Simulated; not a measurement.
Reactions of Ge3H10Si, SMILES `[SiH3][GeH2][GeH2][GeH3]`.

Program: an electronic-structure code. Geometries: PBE0-D4/def2-TZVP. ΔE: electronic, gas phase. CBS: MP2 limit from def2 TZ/QZ plus the TZ coupled-cluster correction, frozen cores. This one scheme is used for every species. Functionals use def2-TZVPP. B3LYP here is the variant with VWN-RPA as its local correlation; programs differ in this. For Ga, Ge outer-core shells are correlated without core-valence functions, which leaves a few kJ/mol of doubt a bond. Scalar relativity is left out up to krypton. Each species was taken in one conformer, which may not be the lowest. Close contacts that the SMILES don't draw, and that count in the energies: O···B 1.68 Å in `BCO`.

| reaction | CCSD(T)/CBS(def2) (eV) |
| --- | --- |
| `[SiH3][GeH2][GeH2][GeH3]` + CH₄ → `[CH3][GeH2][GeH3]` + `[SiH3][GeH3]` | ? |
| `[SiH3][GeH2][GeH2][GeH3]` + `[NH2][Al]([NH2])[SiH2][SiH3]` → `[SiH3][SiH2][GeH2][GeH2][GeH2][SiH3]` + `[NH2][AlH][NH2]` | -0.19 |
| `[SiH3][GeH2][GeH2][GeH3]` + `BCO` → `B[CH2][GeH2][SiH3]` + `[OH][GeH2][GeH3]` | ? |
| `[SiH3][GeH2][GeH2][GeH3]` + `CCC` → `[CH3][GeH2][GeH3]` + `C[CH2][GeH2][SiH3]` | 0.35 |
| `[SiH3][GeH2][GeH2][GeH3]` + `O[SiH3]` → `[SiH3][O][GeH2][SiH3]` + `[GeH3][GeH3]` | 0.14 |
| `[SiH3][GeH2][GeH2][GeH3]` + HCl → `[Cl][GeH2][GeH3]` + `[SiH3][GeH3]` | ? |
| `[SiH3][GeH2][GeH2][GeH3]` + GeH₄ → `[GeH3][GeH2][GeH2][GeH3]` + SiH₄ | -0.16 |
| `[SiH3][GeH2][GeH2][GeH3]` + H₂ → `[GeH3][GeH3]` + `[SiH3][GeH3]` | 0.27 |
| `[SiH3][GeH2][GeH2][GeH3]` + `F[CH2][GeH2][GeH3]` → `[GeH3][GeH2][GeH2][GeH2][GeH3]` + `FC[SiH3]` | -0.32 |
| `[SiH3][GeH2][GeH2][GeH3]` + `C[SiH](O)[GaH2]` → `C[SiH]([GaH2])[GeH2][GeH3]` + `[OH][GeH2][SiH3]` | 0.80 |

Question: Fill in the missing values. (An estimate is asked.)

Answer: Computed: `[SiH3][GeH2][GeH2][GeH3]` + CH₄ → `[CH3][GeH2][GeH3]` + `[SiH3][GeH3]`: +0.66 eV; `[SiH3][GeH2][GeH2][GeH3]` + `BCO` → `B[CH2][GeH2][SiH3]` + `[OH][GeH2][GeH3]`: -0.81 eV; `[SiH3][GeH2][GeH2][GeH3]` + HCl → `[Cl][GeH2][GeH3]` + `[SiH3][GeH3]`: -0.24 eV.

Largest T1 diagnostic: 0.012, for `[NH2][Al]([NH2])[SiH2][SiH3]`.

Wall-clock times of runs on species here (2 to 20 atoms): PBE0-D4/def2-TZVPP single point (27 runs), 0.05 to 12 s each on 2 to 6 threads, plus one NVIDIA H100 GPU for 6 of the runs; PBE0-D4/def2-TZVP vibrational analysis (21 runs), 0.15 s to 4.6 min each on 2 to 4 threads, plus one NVIDIA H100 GPU for 3 of the runs. They ran on various AMD EPYC, Arm Neoverse and Intel Xeon processors (where recorded). Some hosts and some GPUs were shared, and the program was a development build.
